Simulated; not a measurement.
Ionisation ladder of mendelevium, from Md88+ to Md97+. Each ion is in the ground configuration listed by NIST, and IE = E(next ion) - E(this ion). Calculated with a radial shooting solver on a logarithmic mesh with Libxc functionals: non-relativistic Kohn-Sham, TPSS, spin-polarised, spherical densities, point nucleus; open shells are filled with parallel spins first (spin-orbit coupling, left out, can overturn this in heavy ions); meta-GGA in the generalised Kohn-Sham scheme; relativity is left out, which matters for an element this heavy.

\begin{tabular}{lrrrrrrr}
species & configuration & E (hartree) & IE, Delta-SCF (eV) & <r> HOMO (bohr) & IE, NIST (eV) & kind & error (eV) \\ \hline
Md88+ & [Ne] 3s2 3p1 & -20953.7296 & 12617.6 & 0.134 & 14800 & theory & -2182.4 \\
Md89+ & [Ne] 3s2 & -20490.0420 & 12953.5 & 0.142 & 15200 & theory & -2246.5 \\
Md90+ & [Ne] 3s1 & -20014.0105 & 13124.2 & 0.142 & 15400 & theory & -2275.8 \\
Md91+ & [Ne] & -19531.7063 & 30318 & 0.0517 & 31000 & theory & -681.7 \\
Md92+ & [He] 2s2 2p5 & -18417.5308 & 30749 & 0.0515 & 31500 & theory & -750.8 \\
Md93+ & [He] 2s2 2p4 & -17287.5194 & 31168 & 0.0513 & 32000 & theory & -832.4 \\
Md94+ & [He] 2s2 2p3 & -16142.1323 & 31748 & 0.0511 & 32500 & theory & -751.8 \\
Md95+ & [He] 2s2 2p2 & -14975.4059 & 32188 & 0.0509 & 39500 & theory & -7312.4 \\
Md96+ & [He] 2s2 2p1 & -13792.5324 & 32614 & 0.0507 & 40100 & theory & -7485.8 \\
Md97+ & [He] 2s2 & -12593.9837 & 33212 & 0.0603 & 41000 & theory & -7788.4 \\
\end{tabular}

Reference values: NIST Atomic Spectra Database (exp. = measured, semi-emp. = semi-empirical, theory = theoretical value adopted there). The ionisation energy per charge of the ion left behind rises most, in proportion, at Md91+ ([Ne]), from 144.22 to 329.55 eV. Relativity is left out here, which matters for elements this heavy. Open shells are spherical and high-spin; term and fine-structure splittings are not resolved.

Run times: 11 timed runs behind this needed 0.04 to 0.08 s of wall time each (median 0.05 s), on one thread (processor not recorded).
